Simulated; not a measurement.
**How the barrier moves along a series**

1,2-elimination: in every member these bonds form or tighten: C–H; these break or loosen: C–Si, H–S. Only the spectator groups change.

Gas-phase electronic energies, without zero-point energy, by CCSD(T) at an estimated basis limit (MP2 extrapolated from triple and quadruple zeta, plus CCSD(T) − MP2 in triple zeta); the program, def2-TZVPP and QZVPP, frozen cores, on PBE0-D4/def2-TZVP structures. Extrapolation: Hartree–Fock as exp(−7.88 √X), correlation as X^−2.97. All energies, in kcal/mol, count from the reactant; the end structure is reached by relaxing down from the saddle. Brackets give SMILES, or, where every atom is bracketed, only which atoms are joined. Steps whose reference was doubtful or whose search ended elsewhere are left out.

| reactants | products | saddle | end structure | saddle by PBE0-D4/TZ |
| --- | --- | --- | --- | --- |
| CH₆SSi ([CH3][SiH2][SH]) | SiH₂S ([SiH2][S]) + CH₄ | 56.63 | 25.10 | 53.17 |
| CH₆O₂SSi ([CH3][Si]([OH])([OH])[SH]) | SiH₂SO₂ ([OH][Si]([OH])[S]) + CH₄ | ? | 20.50 | 48.94 |
| C₂H₈SSi (CC[SiH2]S) | SiH₂S ([SiH2][S]) + C₂H₆ (CC) | 54.95 | 24.42 | 51.74 |
| CH₈SSi₂ ([CH3][SiH]([SiH3])[SH]) | Si₂H₄S ([SiH3][SiH][S]) + CH₄ | 55.83 | 22.79 | 52.54 |

**Question.** What is the height of the saddle for CH₆O₂SSi ([CH3][Si]([OH])([OH])[SH])? (To be estimated.)

**Answer.** The calculation gives: 52.76 kcal/mol relative to the reactant, the lowest of the series.

**Question.** How do the PBE0-D4 saddles lie against the coupled-cluster estimate?

**Answer.** All lower, by 3.21 to 3.82 kcal/mol.

No T1 diagnostic of these runs exceeds 0.016.

For scale, one of the runs: CCSD(T)/def2-TZVPP, 269 basis functions, launched by `dft run in.yaml --threads 4 --pin off --events-out ev --progress --plain --max-ram 9574MiB`. The run took 2 min on 4 CPU threads of an Arm Neoverse V2 (shared host), with 6.2 GiB of host memory at its peak.
